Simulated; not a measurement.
Minus the highest occupied eigenvalue as an estimate of the ionisation energy, Pd to Pd19+. The LB94 potential has the -1/r tail that LDA and GGA lack but no energy functional. All-electron calculation, scalar-relativistic Kohn-Sham, LB94 model potential, spin-polarised, spherical densities, finite nucleus; open shells are filled with parallel spins first (spin-orbit coupling, left out, can overturn this in heavy ions); Fermi nuclear charge, rms radius 4.5318 fm. Program: a radial shooting solver on a logarithmic mesh with Libxc functionals.

species,configuration,HOMO,-e(HOMO) (eV),<r> (bohr),"IE, NIST (eV)",kind
Pd,[Kr] 4d10,4d,9.704,1.55,8.337,exp.
Pd+,[Kr] 4d9,4d down,21.312,1.45,19.4,semi-emp.
Pd2+,[Kr] 4d8,4d down,34.648,1.37,32.930,semi-emp.
Pd3+,[Kr] 4d7,4d down,49.402,1.30,46,theory
Pd4+,[Kr] 4d6,4d down,65.414,1.25,61,theory
Pd5+,[Kr] 4d5,4d up,84.330,1.21,84,theory
Pd6+,[Kr] 4d4,4d up,102.38,1.17,101,theory
Pd7+,[Kr] 4d3,4d up,121.32,1.13,120,theory
Pd8+,[Kr] 4d2,4d up,141.13,1.10,141,theory
Pd9+,[Kr] 4d1,4d up,161.79,1.07,160,theory
Pd10+,[Kr],4p,240.21,0.937,238.6,semi-emp.
Pd11+,[Ar] 3d10 4s2 4p5,4p down,264.26,0.920,260,theory
Pd12+,[Ar] 3d10 4s2 4p4,4p down,288.96,0.903,286,theory
Pd13+,[Ar] 3d10 4s2 4p3,4p up,316.27,0.894,311,theory
Pd14+,[Ar] 3d10 4s2 4p2,4p up,342.01,0.879,342,theory
Pd15+,[Ar] 3d10 4s2 4p1,4p up,368.36,0.864,369.1,semi-emp.
Pd16+,[Ar] 3d10 4s2,4s,436.69,0.818,427,theory
Pd17+,[Ar] 3d10 4s1,4s up,465.79,0.808,457.5,semi-emp.
Pd18+,[Ar] 3d10,3d,806.32,0.348,810,theory
Pd19+,[Ar] 3d9,3d down,867.50,0.342,869,theory

Reference values: NIST Atomic Spectra Database (exp. = measured, semi-emp. = semi-empirical, theory = theoretical value adopted there). Open shells are spherical and high-spin; term and fine-structure splittings are not resolved.

Run times: 20 timed runs behind this took 0.09 to 2.5 s of wall time each (median 0.12 s), on one thread (processor not recorded).
